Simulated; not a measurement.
Gd XXI, 44 electrons, occupied as [Kr] 4d8. All-electron calculation, Dirac Kohn-Sham, PBE, spin-unpolarised, spherical densities, finite nucleus; open shells fill j = l - 1/2 first; Fermi nuclear charge, rms radius 5.1569 fm. Program: a radial shooting solver on a logarithmic mesh with Libxc functionals.

Unscreened Slater integrals over Kohn-Sham orbitals (cm^-1). Large and small components are both included.

\begin{tabular}{lr}
integral & value \\ \hline
F0(4d5/2,4d5/2) & 343850 \\
F2(4d5/2,4d5/2) & 176390 \\
F4(4d5/2,4d5/2) & 119510 \\
F0(4d5/2,4d3/2) & 345930 \\
F2(4d5/2,4d3/2) & 177290 \\
G2(4d5/2,4d3/2) & 176850 \\
G4(4d5/2,4d3/2) & 119830 \\
F0(4d5/2,4p3/2) & 348100 \\
F2(4d5/2,4p3/2) & 179890 \\
G1(4d5/2,4p3/2) & 226100 \\
G3(4d5/2,4p3/2) & 143730 \\
F0(4d5/2,4p1/2) & 355190 \\
G3(4d5/2,4p1/2) & 146180 \\
F0(4d3/2,4d3/2) & 348080 \\
F2(4d3/2,4d3/2) & 178290 \\
F0(4d3/2,4p3/2) & 350250 \\
F2(4d3/2,4p3/2) & 180840 \\
G1(4d3/2,4p3/2) & 226300 \\
G3(4d3/2,4p3/2) & 144060 \\
F0(4d3/2,4p1/2) & 357530 \\
G1(4d3/2,4p1/2) & 233280 \\
F0(4p3/2,4p3/2) & 353160 \\
F2(4p3/2,4p3/2) & 185440 \\
F0(4p3/2,4p1/2) & 360470 \\
G2(4p3/2,4p1/2) & 187190 \\
F0(4p1/2,4p1/2) & 368490 \\
\end{tabular}

Run time: the calculation behind this took 0.11 s on one thread (processor not recorded).
